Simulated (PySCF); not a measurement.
A TDDFT job was run through a driver script with this input:

```
{"job": {"kind": "uv", "xc": "PBE0", "basis": "def2-SVPD", "ip": false, "nstates": 10}, "charge": 0, "multiplicity": 1}
W     -1.186345     0.032273    -0.891757
N     -1.223548    -0.031291     0.847058
C     -0.748770    -0.077358     2.181962
H     -0.252057     0.869170     2.455586
H     -1.584405    -0.237078     2.883984
H     -0.022756    -0.896432     2.322617
N      0.476155     0.032821    -1.398617
C      1.890105     0.026287    -1.313748
H      2.334288    -0.117506    -2.313130
H      2.261821     0.983361    -0.909692
H      2.249509    -0.785532    -0.658543
Cl    -2.045190     2.079923    -1.513723
Cl    -2.118185    -1.930757    -1.669797
```

The program printed:

```
coarse grid: 57000 points
cycle   1  E = -1175.9171533608  dE = -1.224e+01  |g| = 7.190e-01  |ddm| = 8.653e+00
cycle   2  E = -1175.6136083815  dE =  3.035e-01  |g| = 1.417e+00  |ddm| = 2.028e+00
cycle   3  E = -1175.9748036198  dE = -3.612e-01  |g| = 5.232e-01  |ddm| = 1.378e+00
cycle   4  E = -1176.0416324736  dE = -6.683e-02  |g| = 8.766e-02  |ddm| = 5.381e-01
cycle   5  E = -1176.0431990776  dE = -1.567e-03  |g| = 4.541e-02  |ddm| = 1.632e-01
cycle   6  E = -1176.0437539551  dE = -5.549e-04  |g| = 3.785e-03  |ddm| = 6.262e-02
cycle   7  E = -1176.0437556853  dE = -1.730e-06  |g| = 2.645e-03  |ddm| = 7.191e-03
final grid: 115720 points
cycle   8  E = -1176.0437336484  dE =  9.110e-06  |g| = 6.851e-03  |ddm| = 9.847e-03
cycle   9  E = -1176.0436546578  dE =  7.899e-05  |g| = 1.978e-02  |ddm| = 2.252e-02
cycle  10  E = -1176.0437443028  dE = -8.965e-05  |g| = 9.559e-04  |ddm| = 1.677e-02
cycle  11  E = -1176.0437445434  dE = -2.406e-07  |g| = 1.555e-04  |ddm| = 1.227e-03
cycle  12  E = -1176.0437445491  dE = -5.717e-09  |g| = 5.105e-05  |ddm| = 1.887e-04
cycle  13  E = -1176.0437445497  dE = -5.407e-10  |g| = 1.399e-05  |ddm| = 5.038e-05
converged SCF energy = -1176.0437445497

Static polarisability (au): isotropic 116.240, principal 108.366 119.857 120.496

Singlet excitations
state   eV       nm        f      main configurations
  1   3.9940    310.4   0.01300   H->L 0.96
  2   4.3806    283.0   0.00729   H-1->L 0.86, H->L+1 0.11
  3   4.5935    269.9   0.00005   H-2->L 0.98
  4   4.5998    269.5   0.01392   H->L+1 0.85, H-1->L 0.11
  5   4.7721    259.8   0.00006   H->L+2 0.95
  6   5.1807    239.3   0.00068   H->L+3 0.54, H-1->L+1 0.41
  7   5.2019    238.3   0.00024   H-3->L 0.74, H-1->L+2 0.19
  8   5.5365    223.9   0.00603   H-2->L+2 0.47, H-1->L+1 0.20, H-2->L+1 0.16
  9   5.5699    222.6   0.00209   H-1->L+2 0.39, H-2->L+1 0.32, H-2->L+2 0.21
 10   5.6812    218.2   0.00027   H-1->L+3 0.90

Triplet excitations (Tamm-Dancoff, eV): 3.5992 4.0453 4.2414 4.2490
```

Method: TDDFT PBE0/def2-SVPD, vertical, gas phase, core orbitals frozen in the response, def2 core potentials past Kr (PySCF). Isolated species at its PBE0-D3(BJ)/def2-SVP geometry, gas phase. Atoms past krypton carry effective core potentials; spin–orbit coupling is left out.

Task: Which orbital energies lie behind H and L?

Result: HOMO -7.48 eV and LUMO -2.03 eV, a gap of 5.45 eV; state 1 differs from that by -1.46 eV.

Task: Give the mean polarisability in Å³.

Result: 116.24 au × 0.148185 = 17.23 Å³.

Task: How many basis functions and electrons does this run hold?

Result: 217 basis functions for 80 electrons in 40 doubly occupied orbitals (core potentials stand for the other electrons).

Task: How much of the mean polarisability do the listed states account for?

Result: The sum over states Σ f/ΔE² (ΔE in hartree) gives 1.60 au, 1% of the total; the rest comes from higher roots of the same response equations.

Task: What is the total energy of state 3 at this geometry?

Result: -1176.04374 + 0.16881 = -1175.87493 hartree.

Task: Which species is it?

Result: W(NMe)2Cl2, `C[N]=[W]([Cl])([Cl])=[N]C` (C2H6Cl2N2W), point group Cs.

The SCF starts on a coarse grid; the energy jumps when the final grid takes over, and dE counts afresh there. H and L stand for HOMO and LUMO.

Timing: the TDDFT PBE0/def2-SVPD run behind this (13 atoms in its input) took 1.8 min of wall time on one thread of Arm Neoverse N1, with a peak memory of 0.93 GiB. The host was shared, so the time is rough.
